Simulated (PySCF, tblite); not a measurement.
Isomers of C8H12O2. Computed with GFN2-xTB (tblite): harmonic, unscaled wavenumbers at the GFN2-xTB geometry, gas phase. The method is semi-empirical: single wavenumbers can be off by several per cent or more. One conformer each.

Electronic energies: PBE0/pcSseg-1 single points on the GFN2-xTB geometries (PySCF, gas phase).

| SMILES | electronic energy, lowest = 0 (kJ/mol) |
| --- | --- |
| C#CCC[C@H](C)C(=O)OC | 79.9 |
| COC1=CC(CO)=CCC1 | 49.7 |
| CC(C)O[C@@H]1CC=CC1=O | 0.0 |

Q: How do GFN2-xTB zero-point energies change the relative energies?

A: 
```json
{"SMILES": "CC(C)O[C@@H]1CC=CC1=O", "ZPE (kJ/mol)": "478.2", "of it from modes above 1550 cm⁻¹": "237.0", "electronic (kJ/mol)": "0.0", "with ZPE, lowest = 0 (kJ/mol)": "0.0", "lowest mode (cm⁻¹)": "33", "rings": "1"}
{"SMILES": "COC1=CC(CO)=CCC1", "ZPE (kJ/mol)": "479.4", "of it from modes above 1550 cm⁻¹": "236.9", "electronic (kJ/mol)": "49.7", "with ZPE, lowest = 0 (kJ/mol)": "50.8", "lowest mode (cm⁻¹)": "59", "rings": "1"}
{"SMILES": "C#CCC[C@H](C)C(=O)OC", "ZPE (kJ/mol)": "473.0", "of it from modes above 1550 cm⁻¹": "241.9", "electronic (kJ/mol)": "79.9", "with ZPE, lowest = 0 (kJ/mol)": "74.7", "lowest mode (cm⁻¹)": "24", "rings": "0"}
```

The zero-point energies span 6.4 kJ/mol, from `C#CCC[C@H](C)C(=O)OC` to `COC1=CC(CO)=CCC1`. The order is unchanged.

Q: And how do the electronic energies of GFN2-xTB itself compare?

A: `CC(C)O[C@@H]1CC=CC1=O` 0.0; `COC1=CC(CO)=CCC1` 18.7; `C#CCC[C@H](C)C(=O)OC` 69.3 kJ/mol, lowest = 0. Against the energies above, taken from the same isomer `CC(C)O[C@@H]1CC=CC1=O`, the largest difference is 31.0 kJ/mol.

Wall time of the runs with 22 atoms in the input, where recorded: PBE0/pcSseg-1 NMR shielding in PySCF (3 runs), 48 s to 2.2 min each. They ran on one thread of Arm Neoverse V1 (where recorded). Each time covers all that its run computed. Some hosts were shared with other jobs.
